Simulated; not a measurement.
Values are calculated unless marked as measured or tabulated.
Fm LXI, configuration [Ar] 3d10 4s2 4p4 4d6 (not the ground configuration). Level of theory: Dirac Kohn-Sham, BLYP, spin-unpolarised, spherical densities, finite nucleus; open shells fill j = l - 1/2 first; Fermi nuclear charge, rms radius 5.89 fm (estimated from 0.836 A^(1/3) + 0.57 fm) (a radial shooting solver on a logarithmic mesh with Libxc functionals).

Normalised radial functions P(r) = r R(r) (large component), r in bohr:

r           3d5/2    4d3/2
0.0005009  0.0000   0.0001
0.0006368  0.0000   0.0001
0.000803   0.0000   0.0002
0.001021   0.0001   0.0003
0.001298   0.0002   0.0005
0.001637   0.0003   0.0009
0.002081   0.0007   0.0015
0.002645   0.0014   0.0025
0.003336   0.0026   0.0043
0.00424    0.0051   0.0073
0.00539    0.0099   0.0127
0.006853   0.0191   0.0220
0.008642   0.0353   0.0376
0.01099    0.0660   0.0650
0.01397    0.1207   0.1112
0.01761    0.2114   0.1839
0.02239    0.3663   0.3017
0.02846    0.6107   0.4774
0.0359     0.9565   0.7092
0.04563    1.4347   0.9986
0.05801    1.9991   1.2790
0.07316    2.5263   1.4254
0.093      2.8815   1.2768
0.1182     2.8602   0.6751
0.1491     2.4118  -0.3145
0.1895     1.6398  -1.4437
0.241      0.8555  -2.1445
0.3039     0.3327  -2.0573
0.3863     0.0829  -1.3420
0.4911     0.0122  -0.5710
0.6193     0.0010  -0.1547
0.7873     0.0000  -0.0221

3d5/2: eigenvalue -7763.2 eV, 0 radial nodes, <r> = 0.125 bohr, 90 % of the charge inside 0.191 bohr. 4d3/2: eigenvalue -3946.9 eV, 1 radial node at r = 0.139 bohr, <r> = 0.269 bohr, 90 % of the charge inside 0.392 bohr.

The calculation behind this took 0.1 s of wall time on one thread (processor not recorded).
